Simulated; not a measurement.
Consider the ligand exchange at a Ga–O bond: `[CH3][GaH][O]CF` + `SS` → `[CH3][GaH][S]S` + `OCF`.

Isolated molecules relaxed with PBE0-D4/def2-TZVP; ΔE leaves out vibrations. CCSD(T)/CBS adds triple-zeta CCSD(T) − MP2 to the extrapolated MP2 energy (def2 sets, frozen cores). This one scheme is used for every species. Functionals use def2-TZVPP. For Ga outer-core shells are correlated without core-valence functions, which leaves a few kJ/mol of doubt a bond. Scalar relativity is left out up to krypton. Each species was taken in one conformer, which may not be the lowest.

| species | B2PLYP energy (Eh) |
| --- | --- |
| `[CH3][GaH][O]CF` | -2179.33413 |
| `SS` | -797.35428 |
| `[CH3][GaH][S]S` | -2761.76773 |
| `OCF` | -214.92862 |

(1) Work out ΔE.

Largest T1 diagnostic among the species: 0.013.

Results:

(1) ΔE = (-2761.76773) + (-214.92862) − (-2179.33413) − (-797.35428) = -0.00794 Eh = -20.8 kJ/mol. CCSD(T)/CBS gives -26.2 kJ/mol.

In def2-TZVPP, CCSD(T) changes the Hartree–Fock value by −3.6 kJ/mol (the triples alone add −1.7 kJ/mol) and MP2 changes it by −6.6 kJ/mol. The D4 term adds −3.3 kJ/mol with B3LYP and −1.8 kJ/mol with PBE0; it sums over pairs of atoms, weighted by their polarisabilities, and B3LYP, whose exchange is more repulsive, gets the larger term.

B3LYP here is the variant with VWN-RPA as its local correlation; programs differ in this.

Wall-clock times of runs on species here (4 to 11 atoms): PBE0-D4/def2-TZVPP single point (4 runs), 0.65 to 3.9 s each; CCSD(T)/def2-TZVPP single point (4 runs), 2.1 s to 5.2 min each. They ran on 2 to 4 threads of Arm Neoverse V1 or Arm Neoverse V2 (where recorded). Some hosts were shared, and the program was a development build.
